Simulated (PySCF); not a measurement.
HCl, charge +1, doublet, geometry from GFN2-xTB (a state made from the parent by changing its charge; the spin is typed, not shown lowest); HF/6-31G*, ddCOSMO(tetrahydrofuran) in PySCF.

The PySCF input:
```python
from pyscf import gto, scf, solvent

mol = gto.M(
    atom='''
Cl   -0.00000000   -0.00000000   -0.07393369
H     0.00000000    0.00000000    1.25687273
''',
    basis='6-31g*',
    charge=1,
    spin=1,
    verbose=4,
)

mf = scf.UHF(mol)
mf = mf.ddCOSMO()
mf.with_solvent.eps = 7.4257
mf.kernel()
```

Task: What does PySCF print? Leave out banner, timings and long lists.

Result: 
```
PySCF version 2.14.0

[INPUT] verbose = 4
[INPUT] num. atoms = 2
[INPUT] num. electrons = 17
[INPUT] charge = 1
[INPUT] spin (= nelec alpha-beta = 2S) = 1
[INPUT] symmetry False subgroup None
[INPUT] Mole.unit = angstrom
[INPUT] Symbol           X                Y                Z      unit          X                Y                Z       unit  Magmom
[INPUT]  1 Cl     0.000000000000   0.000000000000  -0.073933690000 AA    0.000000000000   0.000000000000  -0.139714425478 Bohr   0.0
[INPUT]  2 H      0.000000000000   0.000000000000   1.256872730000 AA    0.000000000000   0.000000000000   2.375145233134 Bohr   0.0

nuclear repulsion = 6.75982054973856
number of shells = 10
number of NR pGTOs = 55
number of NR cGTOs = 20
basis = 6-31g*
ecp = {}

******** <class 'pyscf.solvent._attach_solvent.ddCOSMOUHF'> ********
method = ddCOSMOUHF
initial guess = minao
damping factor = 0
level_shift factor = 0
DIIS = <class 'pyscf.scf.diis.CDIIS'>
diis_start_cycle = 1
diis_space = 8
diis_damp = 0
SCF conv_tol = 1e-09
SCF conv_tol_grad = None
SCF max_cycles = 50
direct_scf = True
direct_scf_tol = 1e-13
number electrons alpha = 9  beta = 8
******** <class 'pyscf.solvent.ddcosmo.ddCOSMO'> ********
lebedev_order = 17 (110 grids per sphere)
lmax = 6
eta = 0.1
eps = 7.4257
frozen = False
equilibrium_solvation = False
radial grids:
    Treutler-Ahlrichs [JCP 102, 346 (1995); DOI:10.1063/1.469408] (M4) radial grids

becke partition: Becke, JCP 88, 2547 (1988); DOI:10.1063/1.454033
pruning grids: <function nwchem_prune>
grids dens level: 3
symmetrized grids: False
atomic radii adjust function: <function treutler_atomic_radii_adjust>
Set gradient conv threshold to 3.16228e-05
tot grids = 28688
ddCOSMO E_diel = -3.03303776319188e-05
Solvent Energy = -3.03303776319188e-05
init E= -459.911506442092

ddCOSMO E_diel = -0.10844809043141
Solvent Energy = -0.10844809043141
cycle= 1 E= -459.693804922402  delta_E= 0.218  |g|= 0.244  |ddm|= 0.923
ddCOSMO E_diel = -0.106453925051136
Solvent Energy = -0.106453925051136
cycle= 2 E= -459.735576034316  delta_E= -0.0418  |g|= 0.0528  |ddm|= 0.387
ddCOSMO E_diel = -0.106276858349542
Solvent Energy = -0.106276858349542
cycle= 3 E= -459.737250197106  delta_E= -0.00167  |g|= 0.0151  |ddm|= 0.0578
ddCOSMO E_diel = -0.106168681705562
Solvent Energy = -0.106168681705562
cycle= 4 E= -459.737482291159  delta_E= -0.000232  |g|= 0.00379  |ddm|= 0.0242
ddCOSMO E_diel = -0.106138475580659
Solvent Energy = -0.106138475580659
cycle= 5 E= -459.737500375113  delta_E= -1.81e-05  |g|= 0.00109  |ddm|= 0.00787
ddCOSMO E_diel = -0.10613680054722
Solvent Energy = -0.10613680054722
cycle= 6 E= -459.73750238921  delta_E= -2.01e-06  |g|= 0.000506  |ddm|= 0.00231
ddCOSMO E_diel = -0.106136403800458
Solvent Energy = -0.106136403800458
cycle= 7 E= -459.737503025911  delta_E= -6.37e-07  |g|= 0.000202  |ddm|= 0.00155
ddCOSMO E_diel = -0.106136985198771
Solvent Energy = -0.106136985198771
cycle= 8 E= -459.737503149581  delta_E= -1.24e-07  |g|= 5.63e-05  |ddm|= 0.000842
ddCOSMO E_diel = -0.106136994607064
Solvent Energy = -0.106136994607064
cycle= 9 E= -459.737503157295  delta_E= -7.71e-09  |g|= 8.4e-06  |ddm|= 0.000233
ddCOSMO E_diel = -0.106136939540812
Solvent Energy = -0.106136939540812
cycle= 10 E= -459.737503157395  delta_E= -9.99e-11  |g|= 1.2e-06  |ddm|= 2.28e-05
ddCOSMO E_diel = -0.106136931410409
Solvent Energy = -0.106136931410409
Extra cycle  E= -459.737503157396  delta_E= -1.36e-12  |g|= 4.96e-07  |ddm|= 1.59e-06
converged SCF energy = -459.737503157396  <S^2> = 0.757447  2S+1 = 2.0074332
```
